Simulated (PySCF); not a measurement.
Structure problem from calculated spectra and properties.

Formula: C8H14Ge.

| Property | Result |
| --- | --- |
| Polarisability | 123.8 au [CAM-B3LYP/def2-SVPD] |
| Valence photoelectron | vertical ionisation energy: 9.25 eV [ΔSCF CAM-B3LYP/def2-SVPD] |
| Dipole | 0.69 D [CAM-B3LYP/def2-SVPD] |
| NMR, other nuclei | isotropic shieldings of nuclei other than C and H, by class: 1479 (1 Ge) ppm [GIAO KT3/pcSseg-1] |
| Rotational structure | rotational constants A, B, C: 3.329, 0.469, 0.428 GHz [PBE0-D3(BJ)/def2-SVP] |
| UV, first state | lowest singlet excitation: 6.53 eV (190 nm, f = 0.000) [TDDFT CAM-B3LYP/def2-SVPD] |
| 13C NMR | chemical shifts (computed TMS as zero) by class: 80.2 (1 C), 71.8 (1 C), 37.2 (2 C), 35.8 (1 C), 13.4 (2 C), 6.5 (1 C) ppm [GIAO KT3/pcSseg-1] |

Gas-phase values; electronic properties from PySCF, density fitting. Levels stand in brackets. Geometry: PBE0-D3(BJ)/def2-SVP, one conformer, isolated molecule. The calculation is non-relativistic and has no spin–orbit coupling, an omission that weighs most on germanium. NMR values are class means; diastereotopic atoms form classes of their own.

Q: Propose a structure and show how it fits.

A: Numbering: `[CH3:1][C:2]#[C:3][CH:4]1[CH2:5][CH2:6][GeH2:7][CH2:8][CH2:9]1`. 8 carbons fall into 6 classes; from least to most shielded: alkyne carbon [C3] (80.2 ppm), alkyne carbon [C2] (71.8 ppm), ring CH2 carbon [C5/C9] (37.2 ppm, 2 C), propargylic carbon [C4] (35.8 ppm), ring sp3 carbon bound to germanium [C6/C8] (13.4 ppm, 2 C), propargylic carbon [C1] (6.5 ppm). The other shieldings belong to: 1479 ppm, germanium bonded to 2 C and 2 H [Ge7]. By its constants the optimised geometry is an asymmetric top. Structure: `CC#CC1C[CH2][GeH2][CH2]C1`. Computed isomers that give other values at the same levels: `C#[C][Ge@@H]1[CH2]CC[C@@H](C)[CH2]1` (lowest singlet excitation: 6.10 eV (203 nm, f = 0.000)); `C1=C(C2CCC2)[CH2][GeH2][CH2]1` (smallest rotational constant: 0.484 GHz; this holds for the one conformer computed). The assignments are read from this structure; whether some other isomer fits the data as well wasn't checked. NMR values of atoms bound to Ge lack the spin–orbit term that these neighbours bring.

Wall-clock times with 23 atoms in the input: KT3/pcSseg-1 NMR shielding, 73 s; PBE0-D3(BJ)/def2-SVP geometry optimisation (2 runs), 4.2 to 5.6 min each; TDDFT CAM-B3LYP/def2-SVPD (2 runs), 12 to 13 min each. They ran on one thread of various Arm Neoverse and Intel Xeon processors. Each time covers all that its run computed. The hosts were shared with other jobs.
